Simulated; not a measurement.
Reactions of CH$_{5}$Al$_{2}$F (`[CH3][AlH][AlH][F]`).

Isolated molecules relaxed with PBE0-D4/def2-TZVP; ΔE leaves out vibrations. CBS: MP2 limit from def2 TZ/QZ plus the TZ coupled-cluster correction, frozen cores. This one scheme is used for every species. Functionals use def2-TZVPP. For Se outer-core shells are correlated without core-valence functions, which leaves a few kJ/mol of doubt a bond. Scalar relativity is left out up to krypton. Each species was taken in one conformer, which may not be the lowest. Close contacts that the SMILES don't draw, and that count in the energies: Al···F 1.96 Å in `FC[S][AlH][F]`.

```csv
reaction,PBE-D4 (kJ/mol),CCSD(T)/CBS(def2) (kJ/mol)
`[CH3][AlH][AlH][F]` + `O[SiH2]O` → `[CH3][AlH][O][SiH2]O` + `[F][AlH2]`,-142,-166
`[CH3][AlH][AlH][F]` + `C=C(O)[SiH3]` → `C=C([SiH3])[O][AlH][F]` + `[CH3][AlH2]`,-114,-135
`[CH3][AlH][AlH][F]` + `C[SeH]` → `[CH3][AlH][Se]C` + `[F][AlH2]`,-111,-125
`[CH3][AlH][AlH][F]` + H₂Se → `[F][AlH][SeH]` + `[CH3][AlH2]`,-108,-122
`[CH3][AlH][AlH][F]` + `C#CO` → `C#C[O][AlH][CH3]` + `[F][AlH2]`,-144,-163
`[CH3][AlH][AlH][F]` + `BO` → `B[O][AlH][CH3]` + `[F][AlH2]`,-121,-143
`[CH3][AlH][AlH][F]` + CH₃NH₂ → `C[NH][AlH][F]` + `[CH3][AlH2]`,-78,-94
`[CH3][AlH][AlH][F]` + `[SiH3]N[SiH3]` → `[CH3][AlH][N]([SiH3])[SiH3]` + `[F][AlH2]`,-94,-111
`[CH3][AlH][AlH][F]` + `FCS` → `FC[S][AlH][F]` + `[CH3][AlH2]`,-106,-128
```

Largest T1 diagnostic: 0.014, for `BO`.

Wall-clock times of runs on species here (3 to 15 atoms): PBE0-D4/def2-TZVPP single point (21 runs), 0.3 to 4.7 s each on 2 to 4 threads, plus one NVIDIA H100 GPU for one of the runs; PBE0-D4/def2-TZVP vibrational analysis (19 runs), 3 s to 3.7 min each on 2 to 4 threads. They ran on various AMD EPYC and Arm Neoverse processors (where recorded). Some hosts and some GPUs were shared with other jobs. The program was a development build.
